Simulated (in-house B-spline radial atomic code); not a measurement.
Ionisation energies with and without relativity, with size and susceptibility from the Dirac run. Dirac energy differences include first-order Breit, QED and recoil terms. NIST's values go from ground level to ground level; the uncertainty of those that are theory runs from under 0.1 % in few-electron ions to several per cent in heavy many-electron ones. Computed with a radial B-spline atomic code at the basis-set limit: non-relativistic Hartree-Fock and Dirac-Hartree-Fock, averages of the configuration (point nuclei without relativity, finite nuclei with it).

For ions that NIST doesn't list, the configuration is carried over from the isoelectronic series.

```json
{"ion": "Mg+", "configuration": "[Ne] 3s1", "configuration after": "[He] 2s2 2p6", "ionisation non-relativistic (eV)": "14.721", "ionisation Dirac Breit and QED (eV)": "14.741", "tabulated value (eV)": "15.03527", "tabulated kind": "measured", "radius at density 0.001 (bohr)": "3.841", "diamagnetic susceptibility (10⁻⁶ cm³/mol)": "-11.065"}
{"ion": "Ge+", "configuration": "[Ar] 3d10 4s2 4p1", "configuration after": "[Ar] 3d10 4s2", "ionisation non-relativistic (eV)": "15.151", "ionisation Dirac Breit and QED (eV)": "15.142", "tabulated value (eV)": "15.93461", "tabulated kind": "measured", "radius at density 0.001 (bohr)": "3.987", "diamagnetic susceptibility (10⁻⁶ cm³/mol)": "-22.57"}
{"ion": "Cd+", "configuration": "[Kr] 4d10 5s1", "configuration after": "[Kr] 4d10", "ionisation non-relativistic (eV)": "?", "ionisation Dirac Breit and QED (eV)": "?", "tabulated value (eV)": "?", "tabulated kind": "measured", "radius at density 0.001 (bohr)": "?", "diamagnetic susceptibility (10⁻⁶ cm³/mol)": "?"}
{"ion": "Db+", "configuration": "[Rn] 5f14 6d2 7s2", "configuration after": "[Rn] 5f14 6d2 7s1", "ionisation non-relativistic (eV)": "?", "ionisation Dirac Breit and QED (eV)": "?", "tabulated value (eV)": "?", "tabulated kind": "tabulated theory", "radius at density 0.001 (bohr)": "?", "diamagnetic susceptibility (10⁻⁶ cm³/mol)": "?"}
{"ion": "Cn+", "configuration": "[Rn] 5f14 6d10 7s1", "configuration after": "[Rn] 5f14 6d9 7s1", "ionisation non-relativistic (eV)": "24.621", "ionisation Dirac Breit and QED (eV)": "21.068", "tabulated value (eV)": "-", "tabulated kind": "-", "radius at density 0.001 (bohr)": "3.984", "diamagnetic susceptibility (10⁻⁶ cm³/mol)": "-53.773"}
```

Fill in the row of Cd+.

ionisation non-relativistic (eV): 14.824; ionisation Dirac Breit and QED (eV): 15.543; tabulated value (eV): 16.90831; radius at density 0.001 (bohr): 3.902; diamagnetic susceptibility (10⁻⁶ cm³/mol): -30.473.

Fill in the row of Db+.

ionisation non-relativistic (eV): 11.854; ionisation Dirac Breit and QED (eV): 14.964; tabulated value (eV): 14; radius at density 0.001 (bohr): 4.579; diamagnetic susceptibility (10⁻⁶ cm³/mol): -57.892.

Cost: 20 timed runs behind this took 0.02 to 2.5 s of wall time each (median 0.5 s), on one thread (processor not recorded).
